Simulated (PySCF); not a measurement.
# Rotational lines of HAt

Lines J+1 ← J of the vibrational ground state, computed from RHF-CCSD(T) constants of HAt, ¹Σ⁺ (singlet), closed shell (PySCF, scalar-relativistic core potentials, basis sets H cc-pVDZ, At cc-pVDZ-PP with ECP60; masses 1.0078 and 209.9871 u), in MHz:

```tsv
J	ν (MHz)
0	342864
1	685608
2	1028110
3	1370249
4	1711905
```

**Question.** Find B0 and the effective bond length r0; with αe = 0.149 cm⁻¹, find Re.

**Answer.** ν = 2B0(J+1) − 4D(J+1)³ gives B0 = 5.7187 cm⁻¹. With the reduced mass μred = 1.0030 u, r0 = √(16.8576/(μred·B0)) (u, cm⁻¹, Å) = 1.7143 Å. Be = B0 + αe/2 = 5.7932 cm⁻¹ gives Re = 1.703 Å.

Correlated steps freeze 4 core orbitals. Correlated levels converge slowly with the basis: in double zeta they bind strong bonds too weakly, by up to about 1 eV, and carry superposition errors of some tenths. These are scalar-relativistic numbers at best; spin–orbit coupling would shift them, the dissociation energy most. Where the molecule has an RHF reference, its open-shell atoms are computed with UHF.
